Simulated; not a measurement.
All-electron atom: Fm XI in [Rn] 5f4 (the NIST ground configuration).

Method: scalar-relativistic Kohn-Sham, PBE, spin-unpolarised, spherical densities, point nucleus; computed with a radial shooting solver on a logarithmic mesh with Libxc functionals.

Energy parts (hartree):
total: -34706.0758
kinetic: 42666.1618
electron-nucleus: -88959.3050
Hartree: 12130.0862
exchange-correlation: -543.0188

Orbitals (lengths in bohr, moments of r in powers of bohr; <r^-3> diverges for s and p1/2; r(max) is where P^2 peaks; r(90%) holds 90 % of the orbital's charge):
orbital  occ.  eigenvalue (hartree)  <r^-3>    r(max)  r(90%)      <r^2>
1s          2             -5261.775       -  0.006887  0.0224  0.0002038
2s          2             -1022.293       -   0.04214  0.0788   0.003013
2p          6             -820.7137   68430   0.03708  0.0789   0.002845
3s          2             -269.9975       -    0.1201   0.191    0.01936
3p          6             -215.1756   17170    0.1253   0.204    0.02161
3d         10             -174.1285    1749    0.1029   0.193    0.01815
4s          2             -77.07959       -    0.2664   0.398    0.08773
4p          6             -59.25152    4723    0.2894   0.439     0.1053
4d         10             -43.60790   446.3    0.2918   0.464     0.1137
4f         14             -27.80988   103.1    0.2493   0.466     0.1073
5s          2             -22.90650       -    0.5410   0.791     0.3533
5p          6             -17.11806    1255    0.6052   0.898     0.4516
5d         10             -11.63145   103.6    0.6695    1.03     0.5846
6s          2              -8.00764       -     1.076    1.56      1.396
5f          4              -6.40382   16.81    0.7702    1.32     0.8938
6p          6              -6.25926   308.2     1.244    1.82      1.882

The highest occupied level is 6p at -170.32 eV. Summed over all electrons, <r^2> = 30.74 bohr^2, which gives a Langevin (diamagnetic) susceptibility term of -24.4 x 10^-6 cm^3/mol. The density falls to 0.001 e/bohr^3 at r = 2.64 bohr. For comparison, the ionisation energy in NIST's Atomic Spectra Database is 185 eV (theoretical). In exact Kohn-Sham theory the highest level is minus the ionisation energy, but local and semilocal functionals leave it too shallow, through self-interaction and a potential that decays too fast; potentials with the right tail come closer.

Beside tabulated values, note that spin-unpolarised runs miss the spin-polarisation part of the exchange energy of open shells, and scalar-relativistic runs lack spin-orbit coupling.

The run behind this took 0.18 s on one thread (processor not recorded).
